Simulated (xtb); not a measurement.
O₃W (SMILES [O]=[W](=[O])=[O]), singlet, geometry from GFN2-xTB (such geometries of metal compounds can be far from the true shape).

Here is a job for xtb.
```
$ xtb mol.xyz --gfn 0 --chrg 0 --uhf 0 --json

# file mol.xyz
4

W      0.00000000    -0.00000000     0.00000000
O      1.55326011    -0.32437699    -0.69267094
O     -0.50238238    -0.83765245     1.42953865
O     -1.05087773     1.16202943    -0.73686771
```

**Question.** Predict the total energy from GFN0-xTB run with xtb 6.7.1.

**Answer.** -12.4794 Eh

**Question.** What is the computed partial charges in atom order (GFN0-xTB)?

**Answer.** W1 1.87, O2 -0.62, O3 -0.62, O4 -0.62

**Question.** Predict the HOMO-LUMO gap from GFN0-xTB.

**Answer.** 3.47 eV
